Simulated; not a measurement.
Pu LXII, 33 electrons, occupied as [Ar] 3d10 4s2 4p3.

Calculated with a radial shooting solver on a logarithmic mesh with Libxc functionals: Dirac Kohn-Sham, PBE, spin-unpolarised, spherical densities, point nucleus; open shells are shared between the two j in proportion to 2j + 1.

Energy parts (eV):
total: -722664.25
kinetic: 916600.51
electron-nucleus: -1749199.36
Hartree: 119479.70
exchange-correlation: -9545.11

Orbitals (lengths in bohr, moments of r in powers of bohr; <r^-3> diverges for s and p1/2):
| orbital | occ. | eigenvalue (eV) | <r^4> | <r^-3> |
|---|---|---|---|---|
| 1s1/2 | 2 | -125821.3 | 1.739e-07 | - |
| 2s1/2 | 2 | -26658.63 | 0.00002316 | - |
| 2p1/2 | 2 | -25859.49 | 0.00001317 | - |
| 2p3/2 | 4 | -21579.32 | 0.00002571 | 38380 |
| 3s1/2 | 2 | -9335.781 | 0.0007687 | - |
| 3p1/2 | 2 | -8986.336 | 0.0006446 | - |
| 3p3/2 | 4 | -7954.530 | 0.001021 | 10070 |
| 3d3/2 | 4 | -7430.060 | 0.0006255 | 1800 |
| 3d5/2 | 6 | -7219.965 | 0.0007117 | 1370 |
| 4s1/2 | 2 | -4550.241 | 0.01063 | - |
| 4p1/2 | 1 | -4395.811 | 0.01017 | - |
| 4p3/2 | 2 | -4038.492 | 0.01421 | 3636 |

The highest occupied level is 4p3/2 at -4038.5 eV. Summed over all electrons, <r^2> = 0.8761 bohr^2, which gives a Langevin (diamagnetic) susceptibility term of -0.694 x 10^-6 cm^3/mol. The density falls to 0.001 e/bohr^3 at r = 0.75 bohr. For comparison, the ionisation energy in NIST's Atomic Spectra Database is 4068 eV (theoretical). In exact Kohn-Sham theory the highest level is minus the ionisation energy; the functional's error, spin-orbit coupling or QED terms that a run lacks, the filling of open shells and the uncertainty of a tabulated value can all part the two.

Beside tabulated values, note that spin-unpolarised runs miss the spin-polarisation part of the exchange energy of open shells.

The run behind this took 0.13 s of wall time on one thread (processor not recorded).
